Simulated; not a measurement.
Reactions of H$_{5}$InN$_{2}$O (`[NH2][In]([NH2])[OH]`).

Program: an electronic-structure code. Geometries: PBE0-D4/def2-TZVP. ΔE: electronic, gas phase. CCSD(T)/CBS is the MP2 limit (def2-TZVPP, def2-QZVPP) plus CCSD(T) − MP2 in def2-TZVPP, frozen cores. This one scheme is used for every species. DFT in def2-TZVPP. Elements past krypton have def2 core potentials. For Br, Ga, Ge, In, W outer-core shells are correlated without core-valence functions, which leaves a few kJ/mol of doubt a bond. Scalar relativity is left out up to krypton. One conformer a species, not always the lowest.

```json
{"reaction": "`[NH2][In]([NH2])[OH]` + `[O]=[W](=[S])([Cl])[Cl]` → `[NH2][In]([NH2])[Cl]` + `[O]=[W]([OH])(=[S])[Cl]`", "CCSD(T)/CBS(def2) (kcal/mol)": "-17.1"}
{"reaction": "`[NH2][In]([NH2])[OH]` + `O=C(O)[CH2][GeH3]` → `[NH2][In]([OH])[C](=O)O` + `N[CH2][GeH3]`", "CCSD(T)/CBS(def2) (kcal/mol)": "25.0"}
{"reaction": "`[NH2][In]([NH2])[OH]` + NH₃ → `[NH2][In]([NH2])[NH2]` + H₂O", "CCSD(T)/CBS(def2) (kcal/mol)": "5.1"}
{"reaction": "`[NH2][In]([NH2])[OH]` + `C1CCCC1` → `[NH2][InH][OH]` + `NC1CCCC1`", "CCSD(T)/CBS(def2) (kcal/mol)": "?"}
{"reaction": "`[NH2][In]([NH2])[OH]` + `[CH3][GaH][NH2]` → `[CH3][In]([NH2])[OH]` + `[NH2][GaH][NH2]`", "CCSD(T)/CBS(def2) (kcal/mol)": "-7.2"}
{"reaction": "`[NH2][In]([NH2])[OH]` + `[CH3][Al]([F])[F]` → `[CH3][In]([NH2])[OH]` + `[NH2][Al]([F])[F]`", "CCSD(T)/CBS(def2) (kcal/mol)": "?"}
{"reaction": "`[NH2][In]([NH2])[OH]` + `CO[SiH](C)N` → `[NH2][In]([NH2])[NH2]` + `CO[SiH](C)O`", "CCSD(T)/CBS(def2) (kcal/mol)": "?"}
{"reaction": "`[NH2][In]([NH2])[OH]` + `S[Si]Br` → `[NH2][In]([OH])[Br]` + `N[Si]S`", "CCSD(T)/CBS(def2) (kcal/mol)": "-25.2"}
{"reaction": "`[NH2][In]([NH2])[OH]` + CH₄ → `[CH3][In]([NH2])[NH2]` + H₂O", "CCSD(T)/CBS(def2) (kcal/mol)": "10.8"}
{"reaction": "`[NH2][In]([NH2])[OH]` + `O=CO` → `[NH2][In]([OH])[C](=O)O` + NH₃", "CCSD(T)/CBS(def2) (kcal/mol)": "4.5"}
```

Q: Fill in the missing values. (An estimate is asked.)

A: The calculation gave: `[NH2][In]([NH2])[OH]` + `C1CCCC1` → `[NH2][InH][OH]` + `NC1CCCC1`: +16.1 kcal/mol; `[NH2][In]([NH2])[OH]` + `[CH3][Al]([F])[F]` → `[CH3][In]([NH2])[OH]` + `[NH2][Al]([F])[F]`: -16.2 kcal/mol; `[NH2][In]([NH2])[OH]` + `CO[SiH](C)N` → `[NH2][In]([NH2])[NH2]` + `CO[SiH](C)O`: -6.1 kcal/mol.

Largest T1 diagnostic: 0.022, for `[O]=[W]([OH])(=[S])[Cl]`.

Wall-clock times of runs on species here (3 to 17 atoms): PBE0-D4/def2-TZVPP single point (26 runs), 0.2 to 13 s each on 2 to 4 threads, plus one NVIDIA H100 GPU for 3 of the runs; MP2/def2-QZVPP single point (19 runs), 3.8 to 57 s each on 2 to 4 threads, plus one NVIDIA H100 GPU for 5 of the runs; CCSD(T)/def2-TZVPP single point (26 runs), 0.3 s to 12 min each on 2 to 4 threads, plus one NVIDIA H100 GPU for 7 of the runs; PBE0-D4/def2-TZVP vibrational analysis (22 runs), 0.8 s to 7.2 min each on 2 to 4 threads, plus one NVIDIA H100 GPU for 2 of the runs. They ran on various AMD EPYC, Arm Neoverse and Intel Xeon processors (where recorded). Some hosts and some GPUs were shared with other jobs. The program was a development build.
